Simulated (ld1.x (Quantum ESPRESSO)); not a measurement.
# Building the ultrasoft potential for fermium (Fm) (LDA (PZ), scalar-relativistic).

```
Element                 : fermium
Generator               : ld1.x (Quantum ESPRESSO) 7.5
Type                    : ultrasoft
Functional              : LDA (PZ)
Relativity              : scalar-relativistic
Frozen core             : [Xe] 4f14 5d10 6s2
Valence charge          : 20
Reference configuration : 5f12 6p6 6d0 7s2 7p0
Partial waves           : 7s (bound): rcut 2.80, rcutus 3.10 bohr; 7s channel at 1.45 Ry: rcut 2.80, rcutus 3.10 bohr; 6p (bound): rcut 2.10, rcutus 2.45 bohr; 7p (bound, empty): rcut 2.10, rcutus 2.45 bohr; 6d (bound, empty): rcut 2.40, rcutus 2.65 bohr; 6d channel at 1.85 Ry: rcut 2.40, rcutus 2.65 bohr; 5f (bound): rcut 1.05, rcutus 1.40 bohr; 5f channel at 0.8 Ry: rcut 1.05, rcutus 1.40 bohr
Local potential         : all-electron potential smoothed inside 2.75 bohr (lloc = -1)
Core correction         : a·sin(br)/r model core inside 1.25 bohr
Augmentation charge     : PSQ, inside the norm-conserving radii
```

All-electron outer shells of the reference configuration (LDA (PZ), scalar-relativistic, ld1.x):

| shell | level (eV) | outermost node (bohr) | outermost maximum (bohr) |
| --- | --- | --- | --- |
| 5d | -136.50 | 0.37 | 0.68 |
| 6s | -60.35 | 0.66 | 1.14 |
| 6p | -25.13 | 0.76 | 1.39 |
| 5f | -5.13 | 0.37 | 0.82 |
| 7s | -4.26 | 1.50 | 3.14 |
| 7p | -0.89 | 1.99 | 4.99 |
| 6d | -0.67 | 0.91 | 2.42 |

**Question.** Does the generator finish with these settings?

**Answer.** No. ld1.x (Quantum ESPRESSO) 7.5 stopped with "compute_chi: n is too large": near the origin the numerical χ = (ε − T − V_loc)φ did not join its small-r series within 0.05 bohr.

The calculation behind this lasted 0.15 s of wall time on one thread (processor not recorded).
